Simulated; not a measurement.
`c1c[se]c(-c2ccc(-c3ccc(-c4ccc(-c5ccc[se]5)[se]4)[se]3)[se]2)c1` with charge +1. Total charge 1; doublet. Geometry PBE-D4/def2-SVP, that of the neutral singlet; atoms count from 1.

```xyz
37

C     5.842    6.989   -0.196
C     6.617    6.317   -1.118
Se    5.885    4.649   -1.539
C     4.477    5.037   -0.330
C     3.393    4.118   -0.083
C     2.304    4.291    0.772
C     1.380    3.222    0.825
C     1.664    2.120    0.017
C     0.926    0.902   -0.144
C     1.207   -0.200   -0.953
C     0.280   -1.266   -0.898
C    -0.807   -1.091   -0.041
C    -1.901   -1.978    0.230
C    -2.985   -1.797    1.089
C    -3.916   -2.861    1.148
C    -3.642   -3.963    0.342
C    -4.391   -5.182    0.187
C    -4.117   -6.287   -0.615
C    -5.062   -7.352   -0.548
C    -6.123   -7.137    0.308
Se   -6.005   -5.471    1.148
Se   -2.033   -3.671   -0.621
Se   -0.686    0.601    0.815
Se    3.277    2.430   -0.936
C     4.675    6.295    0.236
H     6.109    7.989    0.177
H     7.550    6.650   -1.588
H     2.177    5.207    1.367
H     0.484    3.251    1.464
H     2.101   -0.231   -1.595
H     0.403   -2.183   -1.493
H    -3.103   -0.878    1.683
H    -4.808   -2.825    1.792
H    -3.224   -6.328   -1.257
H    -4.957   -8.277   -1.133
H    -6.964   -7.808    0.520
H     3.973    6.719    0.968
```

Single mean-field runs in def2-TZVP are fitted with def2-universal-jkfit.

Q: Estimate the Mulliken populations of the heavy atoms from the PBE0/def2-TZVP orbitals of the program.

A: 
```csv
atom,charge (e),spin (α − β)
C1,-0.16,-0.04
C2,-0.18,0.13
Se3,0.20,-0.01
C4,-0.06,-0.02
C5,0.11,0.14
C6,-0.19,0.00
C7,-0.12,0.08
C8,-0.02,0.04
C9,0.00,0.11
C10,-0.13,0.05
C11,-0.14,0.05
C12,0.02,0.11
C13,-0.03,0.04
C14,-0.14,0.09
C15,-0.13,-0.01
C16,0.07,0.15
C17,-0.09,-0.02
C18,-0.14,0.08
C19,-0.16,-0.03
C20,-0.19,0.11
Se21,0.21,0.00
Se22,0.17,-0.03
Se23,0.17,-0.05
Se24,0.18,-0.03
C25,-0.16,0.10
```
Mulliken values depend strongly on the basis.

Q: Where does the spin sit?

A: Summed by element: C 1.15, Se -0.11, H -0.04, of 1 unpaired in all. Largest on single atoms: C16 0.15, C5 0.14, C2 0.13.

Q: And the Mayer bond orders between heavy atoms (over 0.3)?

A: C1–C2 1.62 (1.38 Å); C1–C25 1.35 (1.42 Å); C2–Se3 1.21 (1.87 Å); Se3–C4 1.25 (1.90 Å); C4–C5 1.08 (1.44 Å); C4–C25 1.46 (1.39 Å); C5–C6 1.39 (1.40 Å); C5–Se24 1.22 (1.89 Å); C6–C7 1.42 (1.41 Å); C7–C8 1.30 (1.40 Å); C8–C9 1.19 (1.43 Å); C8–Se24 1.19 (1.90 Å); C9–C10 1.29 (1.40 Å); C9–Se23 1.21 (1.90 Å); C10–C11 1.44 (1.41 Å); C11–C12 1.29 (1.40 Å); C12–C13 1.18 (1.43 Å); C12–Se23 1.21 (1.90 Å); C13–C14 1.31 (1.39 Å); C13–Se22 1.20 (1.90 Å); C14–C15 1.41 (1.41 Å); C15–C16 1.34 (1.39 Å); C16–C17 1.11 (1.44 Å); C16–Se22 1.22 (1.90 Å); C17–C18 1.40 (1.39 Å); C17–Se21 1.25 (1.90 Å); C18–C19 1.34 (1.43 Å); C19–C20 1.62 (1.38 Å); C20–Se21 1.22 (1.87 Å).
